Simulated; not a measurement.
# Energy profile

The step: C₂HCl₂F₃ (FC(F)C(F)(Cl)Cl) → C₂ClF₃ (FC(F)=C(F)Cl) + HCl; bonds formed: Cl1–H8; bonds broken: Cl1–C2, C5–H8 (atoms numbered as in the saddle structure below).

Cl1  (-0.845, -1.887, 1.246)
C2  (-0.033, -0.121, -0.843)
Cl3  (1.120, -1.045, -1.562)
F4  (-1.186, -0.069, -1.382)
C5  (0.201, 0.645, 0.380)
F6  (-0.582, 1.724, 0.467)
F7  (1.483, 0.975, 0.562)
H8  (-0.158, -0.223, 1.133)
(Å)

Electronic energies by CCSD(T) at an estimated basis limit (MP2 extrapolated from triple and quadruple zeta, plus CCSD(T) − MP2 in triple zeta), on PBE0-D4/def2-TZVP structures; C$_{2}$HCl$_{2}$F$_{3}$, closed shell; no counterpoise correction. Computed with an electronic-structure code (basis: def2-TZVPP and def2-QZVPP); correlated methods freeze the cores. Extrapolation: Hartree–Fock as exp(−7.88 √X), correlation as X^−2.97.

Task: Give the profile in kJ/mol, counted from the start structure. (An estimate is asked for; the value comes from the calculation.)

Result: By the calculation:
```
                                                                                                                     point  kJ/mol
                                                                                                           start structure     0.0
                                                                                                                    saddle   320.1
                                                                                                             end structure   119.4
separated: HCl (Cl1, H8; singlet) + C$_{2}$ClF$_{3}$ (linked as [F][C]([F])[C]([F])[Cl]; C2, Cl3, F4, C5, F6, F7; singlet)   122.1
```

The T1 diagnostic stays at or below 0.027. The T1 diagnostic is large here, which may signal multireference character or strong orbital relaxation, so CCSD(T) is less sure.

For scale, one of the runs: CCSD(T)/def2-TZVPP, 253 basis functions (an equivalent command: `dft run in.yaml --threads 8`). Time: 53 s of wall clock on 8 CPU threads; the host was shared. Peak host memory: 6.5 GiB.
